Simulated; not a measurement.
Values are calculated unless marked as measured or tabulated.
Species: S. Configuration: [Ne] 3s2 3p4.

Level of theory: scalar-relativistic Kohn-Sham, PBE, spin-polarised, spherical densities, finite nucleus; open shells are filled with parallel spins first; Fermi nuclear charge, rms radius 3.2611 fm (a radial shooting solver on a logarithmic mesh with Libxc functionals).

Energy parts (eV):
total: -10859.432
kinetic: 10900.868
electron-nucleus: -25892.894
Hartree: 4826.600
exchange-correlation: -694.006

Orbitals (lengths in bohr, moments of r in powers of bohr; r(90%) holds 90 % of the orbital's charge):
orbital	occ.	eigenvalue (eV)	r(90%)
1s up	1	-2405.856	0.173
1s down	1	-2405.600	0.173
2s up	1	-211.6460	0.751
2s down	1	-211.3993	0.751
2p up	3	-156.4911	0.737
2p down	3	-156.1462	0.737
3s up	1	-18.0012	2.56
3s down	1	-16.1278	2.60
3p up	3	-7.6894	3.23
3p down	1	-5.9771	3.40

The highest occupied level is 3p down at -5.977 eV. The density falls to 0.001 e/bohr^3 at r = 4.07 bohr.

Run on one thread of a shared host, so times are rough (Arm Neoverse N1): 0.18 s of CPU time, 0.18 s wall, 18 iterations on 2309 mesh points.
